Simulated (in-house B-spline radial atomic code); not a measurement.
Radial electron density of No II (No+), [Rn] 5f14 7s1. Computed with a B-spline radial code for spherical atoms: scalar-relativistic (X2C) wB97X, spin-polarised, spherical fractional occupations, exact exchange averaged over the configuration, Fermi nucleus of rms radius 5.89892 fm.

One-electron X2C: radii and densities carry no picture-change correction, so inner-shell <1/r> comes out high (for 1s by about 2 % at Z = 33, 5 % at 54, 10 % at 75, 30 % at 118) and <r> low.

Columns: r (bohr), 4πr²n(r) (electrons per bohr), bar.

```
0.000196    12.56 ###
0.000248    16.48 ###
0.000313     21.3 #####
0.000396    27.33 ######
0.000501    34.77 #######
0.000634    43.87 #########
0.000801    54.76 ############
 0.00101    67.53 ##############
 0.00128    82.62 ##################
 0.00162    99.43 #####################
 0.00205    117.4 #########################
 0.00259    135.3 #############################
 0.00327    151.4 ################################
 0.00414    163.6 ###################################
 0.00523    169.3 ####################################
 0.00661    166.8 ###################################
 0.00836    156.4 #################################
  0.0106    142.1 ##############################
  0.0134    132.2 ############################
  0.0169    136.1 #############################
  0.0214      158 ##################################
   0.027    188.7 ########################################
  0.0342    207.4 ############################################
  0.0432    196.6 ##########################################
  0.0546    169.6 ####################################
   0.069    164.3 ###################################
  0.0873    191.1 #########################################
    0.11    200.7 ###########################################
    0.14    160.5 ##################################
   0.176    131.2 ############################
   0.223    147.8 ###############################
   0.282    142.9 ##############################
   0.357    90.23 ###################
   0.451    57.25 ############
    0.57    55.66 ############
   0.721    47.74 ##########
   0.911    32.25 #######
    1.15    20.77 ####
    1.46     12.3 ###
    1.84    6.029 #
    2.33    2.359 #
    2.94   0.8991 
    3.72   0.3881 
    4.71   0.1535 
    5.95  0.04146 
    7.52 0.006264 
    9.51 0.0004141 
      12 1.052e-05
```

On this grid the curve has 4 maxima, near 0.00523, 0.0342, 0.11, 0.223 bohr.

The 5f up radial function P(r) = rR(r), positive near the nucleus:

```
r (bohr)          P
  0.0169   0.001759
   0.027   0.008369
  0.0432    0.03559
   0.069      0.125
    0.11     0.3287
   0.176     0.5525
   0.282     0.3594
    0.57     -0.844
   0.911     -1.022
    1.46    -0.6057
    2.33    -0.2308
    3.72   -0.05608
    5.95  -0.006494
```

Cost: the calculation behind this took 11 s on one thread (processor not recorded).
